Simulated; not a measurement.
`F/C=C(\F)C(F)(F)F` + H₂ → `C=C(F)C(F)(F)F` + H–F at 400 K and 1 bar (hydrogenolysis of a C–F bond).

Calculated with an electronic-structure code (gas phase, PBE0-D4/def2-TZVP geometries, no zero-point term in ΔE). CCSD(T)/CBS is the MP2 limit (def2-TZVPP, def2-QZVPP) plus CCSD(T) − MP2 in def2-TZVPP, frozen cores. This one scheme is used for every species.

| species | CCSD(T)/CBS energy (Eh) | H − E (kJ/mol) | S (J/(mol·K)) |
| --- | --- | --- | --- |
| `F/C=C(\F)C(F)(F)F` | -613.66934 | 145.1 | 390.3 |
| H₂ | -1.17544 | 38.0 | 139.0 |
| `C=C(F)C(F)(F)F` | -514.49778 | 160.9 | 366.9 |
| H–F | -100.39570 | 36.5 | 182.2 |

H − E and S are ideal-gas, rigid-rotor, harmonic terms from PBE0-D4/def2-TZVP. For small species the MP2-based limit differs from directly extrapolated CCSD(T) by up to some mEh (0.8 for H₂); such offsets cancel only in part. 1 Eh = 2625.50 kJ/mol, R = 8.31446 J/(mol·K).

Task: By hand: ΔE, ΔH, ΔS and ΔG.

Result: ΔE = (-514.49778) + (-100.39570) − (-613.66934) − (-1.17544) = -0.04870 Eh = -127.9 kJ/mol. Δ(H − E) = 160.9 + 36.5 − 145.1 − 38.0 = 14.3, so ΔH = -113.6 kJ/mol. ΔS = 366.9 + 182.2 − 390.3 − 139.0 = 19.8 J/(mol·K). ΔG = -113.6 − 400 × (19.8)/1000 = -121.5 kJ/mol.

Task: By hand: the equilibrium constant, and the temperature at which ΔG would vanish if ΔH and ΔS stayed fixed.

Result: log₁₀ K = −ΔG/(RT ln 10) = 15.9. ΔH and −TΔS have one sign here, so there is no such temperature.

ΔH outweighs TΔS. A doubt of 5 kJ/mol in ΔE shifts log₁₀ K by 0.7 here. These are equilibria of isolated gas molecules and say nothing of rates. Largest T1 diagnostic: 0.013 (customary marks: 0.02 for closed shells, 0.045 for open ones).

Wall times of runs on species here (2 to 9 atoms): CCSD(T)/def2-QZVPP single point (2 runs), 0.15 to 0.75 s each on 2 threads; PBE0-D4/def2-TZVP relaxation (4 runs), 0.15 to 22 s each on 2 to 8 threads; MP2/def2-QZVPP single point (2 runs), 16 to 20 s each on 4 to 8 threads; CCSD(T)/def2-TZVPP single point (4 runs), 0.1 s to 5.1 min each on 2 to 8 threads. The processor was Arm Neoverse V1 (where recorded). Some hosts were shared with other jobs. The program was a development build.
